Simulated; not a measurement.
Gas-phase electronic energies from the program, PBE0-D4/def2-TZVP geometries. CCSD(T)/CBS is the MP2 limit (def2-TZVPP, def2-QZVPP) plus CCSD(T) − MP2 in def2-TZVPP, frozen cores. DFT in def2-TZVPP. For Br outer-core shells are correlated without core-valence functions, which leaves a few kJ/mol of doubt a bond. Scalar relativity is left out up to krypton. One conformer a species, not always the lowest.

Consider the ligand exchange at the Si–C bond: `[SiH3][CH2][ZnH]` + `C=C(N)Br` → `C=C(Br)N[SiH3]` + `[CH3][ZnH]`.

```tsv
level	ΔE (kJ/mol)
ωB97X-V	-39.5
SCS-MP2/def2-TZVPP	-43.3
```

Question: What does CCSD(T)/CBS give? (Best estimate.)

Answer: the program gave: -40.7 kJ/mol. The listed levels differ from it by 1.2, -2.6 kJ/mol.

Largest T1 diagnostic among the species: 0.014.

The D4 term adds −3.2 kJ/mol with B3LYP and −1.9 kJ/mol with PBE0; it sums over pairs of atoms, weighted by their polarisabilities, and B3LYP, whose exchange is more repulsive, gets the larger term.

CCSD(T)/CBS has its own doubt, a few kJ/mol and more with outer-core shells, so smaller differences from it don't rank the levels.

B3LYP here is the variant with VWN-RPA as its local correlation; programs differ in this.

Wall times of runs on species here (6 to 11 atoms): PBE0-D4/def2-TZVPP single point (4 runs), 1 to 4.9 s each; CCSD(T)/def2-TZVPP single point (2 runs), 2.6 to 5.9 min each. They ran on 2 to 4 threads of various Arm Neoverse and Intel Xeon processors. The hosts were shared, so the times are rough. The program was a development build.
